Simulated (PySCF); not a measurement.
Cost of one run: shielding job, `NB1SC=CS1`.

Method: GIAO wB97X-D/pcSseg-2 NMR shielding, non-relativistic, gas phase (PySCF 2.14.0, density-fitted response routines). Geometry: PBE0-D3(BJ)/def2-SVP. Work: shieldings, ring-centre shieldings, density fitting. The input is one job of a driver script: a line of settings, then coordinates in Å.

Command:
```bash
OMP_NUM_THREADS=1 python probes_run.py task.json out
```

Input:
```
{"job": {"kind": "nmr", "xc": "wB97X-D", "basis": "pcSseg-2", "pop": false}, "charge": 0, "multiplicity": 1}
N     -2.246214     0.331005    -0.060693
B     -0.860932     0.128612    -0.022755
S     -0.064146    -1.320891     0.748177
C      1.567523    -0.823978     0.369291
C      1.754808     0.332101    -0.289948
S      0.358663     1.282722    -0.737717
H     -2.672784     1.139434    -0.490302
H     -2.908616    -0.325665     0.326756
H      2.381719    -1.478005     0.687416
H      2.738033     0.718322    -0.564896
```

Hardware: one thread, Arm Neoverse V2 (aarch64), shared host with 48 logical CPUs at a one-minute load of 37. PySCF's memory limit was set to 1760 MB.

The basis has 286 functions.

Problem. What wall time should be expected on this hardware?

Solution. About 48 s. The SCF took 15 cycles.

Problem. Estimate the peak memory.

Solution. About 1.3 GiB. Peak memory is the resident size of the whole Python process, interpreter and libraries included.

Problem. At this speed, how long would 1000 such jobs take on 96 cores, one job a core?

Solution. 1000/96 gives 11 rounds of 48 s, about 8.8 min of wall time and 13 core-hours, if the jobs don't slow each other.

The SCF part of the output:
```
coarse grid: 10048 points
cycle   1  E = -954.6817711838  dE =  1.074e+00  |g| = 3.805e-01  |ddm| = 2.385e+00
cycle   2  E = -954.7046520475  dE = -2.288e-02  |g| = 3.107e-01  |ddm| = 4.353e-01
cycle   3  E = -954.7230574533  dE = -1.841e-02  |g| = 5.632e-02  |ddm| = 1.894e-01
cycle   4  E = -954.7238873265  dE = -8.299e-04  |g| = 1.734e-02  |ddm| = 6.707e-02
cycle   5  E = -954.7239763573  dE = -8.903e-05  |g| = 6.447e-03  |ddm| = 2.684e-02
cycle   6  E = -954.7239873560  dE = -1.100e-05  |g| = 1.641e-03  |ddm| = 9.709e-03
cycle   7  E = -954.7239883078  dE = -9.518e-07  |g| = 6.690e-04  |ddm| = 3.687e-03
final grid: 89600 points
cycle   8  E = -954.7405560267  dE = -2.381e-04  |g| = 9.319e-03  |ddm| = 4.122e-02
cycle   9  E = -954.7405589864  dE = -2.960e-06  |g| = 8.631e-03  |ddm| = 9.334e-03
cycle  10  E = -954.7405728227  dE = -1.384e-05  |g| = 7.711e-04  |ddm| = 4.683e-03
cycle  11  E = -954.7405730307  dE = -2.080e-07  |g| = 3.237e-04  |ddm| = 1.011e-03
cycle  12  E = -954.7405730639  dE = -3.326e-08  |g| = 1.025e-04  |ddm| = 4.283e-04
cycle  13  E = -954.7405730689  dE = -4.983e-09  |g| = 5.096e-05  |ddm| = 1.976e-04
cycle  14  E = -954.7405730701  dE = -1.212e-09  |g| = 1.286e-05  |ddm| = 1.000e-04
cycle  15  E = -954.7405730702  dE = -7.890e-11  |g| = 4.657e-06  |ddm| = 2.349e-05
converged SCF energy = -954.7405730702
```

On the final grid dE counts from the start density on that grid.

The host was shared with other jobs, so the times are rough.

wB97X-D is run here without its empirical dispersion term; that term would change no orbital, density or response property at a fixed geometry.
